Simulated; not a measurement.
Reaction (silylene formation by 1,1-elimination): `C[SiH](F)SS` → `CSS` + `F[SiH]`

Isolated molecules relaxed with PBE0-D4/def2-TZVP; ΔE leaves out vibrations. CBS: MP2 limit from def2 TZ/QZ plus the TZ coupled-cluster correction, frozen cores. This one scheme is used for every species. DFT in def2-TZVPP. B3LYP here is the variant with VWN-RPA as its local correlation; programs differ in this. HSE06 is defined as in plane-wave codes. One conformer a species, not always the lowest.

```json
{"level": "PBE-D4", "ΔE (kcal/mol)": "75.4", "difference from CCSD(T)/CBS": "-1.1"}
{"level": "PBE0-D4", "ΔE (kcal/mol)": "79.0", "difference from CCSD(T)/CBS": "2.5"}
{"level": "B3LYP-D4", "ΔE (kcal/mol)": "74.3", "difference from CCSD(T)/CBS": "-2.2"}
{"level": "r2SCANh-D4", "ΔE (kcal/mol)": "81.9", "difference from CCSD(T)/CBS": "5.4"}
{"level": "BHLYP-D4", "ΔE (kcal/mol)": "78.2", "difference from CCSD(T)/CBS": "1.7"}
{"level": "ωB97X-V", "ΔE (kcal/mol)": "77.7", "difference from CCSD(T)/CBS": "1.2"}
{"level": "ωB97M-V", "ΔE (kcal/mol)": "74.9", "difference from CCSD(T)/CBS": "-1.6"}
{"level": "PBE", "ΔE (kcal/mol)": "72.7", "difference from CCSD(T)/CBS": "-3.8"}
{"level": "revPBE", "ΔE (kcal/mol)": "68.6", "difference from CCSD(T)/CBS": "-7.9"}
{"level": "PBE0", "ΔE (kcal/mol)": "76.6", "difference from CCSD(T)/CBS": "0.1"}
{"level": "B3LYP", "ΔE (kcal/mol)": "69.9", "difference from CCSD(T)/CBS": "-6.6"}
{"level": "HSE06", "ΔE (kcal/mol)": "76.6", "difference from CCSD(T)/CBS": "0.1"}
{"level": "BHLYP", "ΔE (kcal/mol)": "74.3", "difference from CCSD(T)/CBS": "-2.2"}
{"level": "CCSD/def2-SVP", "ΔE (kcal/mol)": "71.2", "difference from CCSD(T)/CBS": "-5.3"}
{"level": "CCSD/def2-TZVPP", "ΔE (kcal/mol)": "74.0", "difference from CCSD(T)/CBS": "-2.5"}
{"level": "HF/def2-QZVPP", "ΔE (kcal/mol)": "71.6", "difference from CCSD(T)/CBS": "-4.9"}
{"level": "CCSD(T)/CBS", "ΔE (kcal/mol)": "76.5", "difference from CCSD(T)/CBS": "0"}
```

(1) What do rigid-rotor, harmonic-oscillator terms from PBE0-D4/def2-TZVP frequencies (298.15 K, 1 bar) make of the CCSD(T)/CBS value? (An estimate is asked.)

Largest T1 diagnostic among the species: 0.015.

Results:

(1) The calculation gave: ΔZPE = -2.4 kcal/mol, ΔH = +74.6 kcal/mol, ΔS = 163 J/(mol·K), ΔG = +63.0 kcal/mol.

From PBE to PBE0 (25 % exact exchange), in def2-TZVPP and without D4, ΔE moves by +3.9 kcal/mol. In def2-TZVPP, CCSD(T) changes the Hartree–Fock value by +3.0 kcal/mol (the triples alone add +0.8 kcal/mol) and MP2 changes it by +7.9 kcal/mol.

CCSD(T)/CBS has its own doubt, a few kJ/mol and more with outer-core shells, so smaller differences from it don't rank the levels.

Wall times of runs on species here (3 to 10 atoms): CCSD(T)/def2-SVP single point (3 runs), 0.2 to 4.1 s each; PBE0-D4/def2-TZVPP single point (3 runs), 0.4 to 3.2 s each; r2SCANh-D4/def2-TZVPP single point (3 runs), 0.85 to 4.6 s each; B97M-V/def2-TZVPP single point (3 runs), 1.2 to 7.5 s each; PBE0-D4/def2-TZVP relaxation (3 runs), 3 to 32 s each; PBE0-D4/def2-TZVP vibrational analysis (3 runs), 3.7 s to 2.1 min each. They ran on 2 to 4 threads of AMD EPYC 7B13 (where recorded). Some hosts were shared with other jobs. The program was a development build.
